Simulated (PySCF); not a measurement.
## Finite-field polarisability of Zr(2+) (zirconium, charge +2)

[Kr] 4d2, high-spin 3F determinant. Computed with PySCF 2.14 in aug-cc-pVTZ-DK (9s8p6d3f2g, 102 functions), with the spin-free X2C one-electron Hamiltonian (Gaussian nucleus). Frozen: [Kr]. Energy changes in a uniform field (μhartree):

```
axis  F (au)        HF       MP2      CCSD   CCSD(T)
   x  0.0042  -100.146  -100.820  -101.458  -101.458
   x  0.0084  -401.164  -403.892  -406.512  -406.512
   y  0.0042  -100.146  -100.820  -101.458  -101.458
   y  0.0084  -401.164  -403.892  -406.512  -406.512
   z  0.0042  -100.212  -100.885  -101.523  -101.523
   z  0.0084  -402.219  -404.951  -407.549  -407.549
```

Problem. Derive α along x at CCSD(T) from the two fields.

Solution. With ΔE = −αF²/2 − γF⁴/24, α = −(16 ΔE(F) − ΔE(2F))/(6F²) = 11.50 bohr³.

Problem. And the mean polarisability at each level?

Solution. HF 11.35, MP2 11.42, CCSD 11.50, CCSD(T) 11.50 bohr³.
